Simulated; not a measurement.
Input (PBE0/6-31G*):

Input:
```yaml
crystal:
  periodic: [false, false, false]
  atoms:
    - {symbol: Ga, position_ang: [-0.00000000, -0.00000000, -0.05077840]}
    - {symbol: H, position_ang: [0.00000000, 0.00000000, 1.57413054]}
basis:
  gaussian:
    orbitals: 6-31G*
hamiltonian:
  xc: {name: PBE0}
magnetization: {spin_polarized: true, initial_magnetization: 2}
```

End of the output:

```
integrals: 0.00 GiB planned
343 factors; integrals over basis functions are off by at most 3.5e-4 eV
mean field: 0.11 GiB planned
mean field evaluation 1: about -52376.6041 eV, gradient 8.3e0 eV
mean field evaluation 2: about -52376.6362 eV, gradient 9.7e0 eV
mean field evaluation 4: about -52376.8182 eV, gradient 2.8e-1 eV
mean field evaluation 8: about -52376.8214 eV, gradient 4.5e-3 eV
mean field evaluation 16: about -52376.8232 eV, gradient 6.2e-2 eV
mean field -52376.82137087 eV, -1924.8126830950 hartree, gradient 4.4e-5 eV, S^2 2.005595; 1 other end points of the search recorded, 0 dependent functions left out
reference -52376.82139875 eV, -1924.8126841193 hartree; 17, 15 occupied and 20, 22 virtual orbitals, 343 factors
Total energy: -52376.82139875 eV, -1924.8126841193 hartree
```

This is an excited triplet: at this geometry the singlet lies 2.01 eV lower at CCSD(T)/CBS(aug-cc-pVTZ,aug-cc-pVQZ).
